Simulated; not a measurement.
Spin states of MoH, started linear. Each multiplicity (6, 8) was relaxed separately, from its own PBE0/def2-TZVP with def2 ECPs geometry; that of the sextet:

```xyz
2

Mo    -0.0389    -0.0059    -0.8561
H      0.0389     0.0059     0.8561
```

Charge 0. Energies are electronic, without zero-point terms. Runs at multiplicity 2, 4 are not shown (unconverged, doubtful or too high), so this orders the listed states alone. The multiplicity alone is fixed; the spatial state is the one that the search reached.

Results with CCSD(T)/def2-TZVP with def2 ECPs (unrestricted):

```json
[
 {"state": "sextet", "ΔE (kcal/mol)": "0.0", "<S²> of the reference": "8.83", "point group": "C∞v", "bonding": "same bonds", "Hessian": "minimum"},
 {"state": "octet", "ΔE (kcal/mol)": "52.4", "<S²> of the reference": "15.75", "point group": "C∞v", "bonding": "separated Mo + H (closest contact Mo···H 5.3 Å)", "Hessian": "shallow minimum of a very loose contact (lowest mode 38 cm⁻¹)"}
]
```

- sextet: Bond lengths (Å): Mo1–H2 1.719.
- octet: Shortest distance (Å): Mo1···H2 5.29.

Frozen orbitals beyond the core potentials: 0. Spin–orbit coupling is left out, which matters for heavy atoms.
octet: Which piece holds the spin is not read from the run.
octet: Distances between the pieces and their soft modes are only loosely converged.
